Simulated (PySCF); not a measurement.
Radial density of Hs¹⁰⁷⁺ (hassium, charge +107)

M06, 1s1, 2S determinant. Computed with PySCF 2.14 in an even-tempered Gaussian basis (15 s from 460 bohr⁻², ratio 2.2; 7 p from 700 bohr⁻², ratio 2.4; 4 d from 2100 bohr⁻², ratio 2.4; 3 f from 3100 bohr⁻², ratio 2.4; 3 g from 4700 bohr⁻², ratio 2.4), with no relativity, point nucleus.

| r (bohr) | 4πr²ρ (e/bohr) | 4πr²(ρα − ρβ) |
| --- | --- | --- |
| 0.000240 | 0.2745 | 0.2745 |
| 0.000403 | 0.7497 | 0.7497 |
| 0.000678 | 1.999 | 1.9988 |
| 0.00114 | 5.119 | 5.1188 |
| 0.00192 | 12.25 | 12.2455 |
| 0.00322 | 26.12 | 26.1239 |
| 0.00542 | 45.94 | 45.9413 |
| 0.00912 | 58.43 | 58.4347 |
| 0.0153 | 43.12 | 43.1153 |
| 0.0258 | 12.73 | 12.7271 |
| 0.0434 | 0.8036 | 0.8036 |
| 0.0730 | 0.003690 | 0.0037 |

A non-relativistic calculation at this Z misses sizeable relativistic shifts. For one electron the Hartree and exchange-correlation energies should cancel; what remains is the self-interaction error.
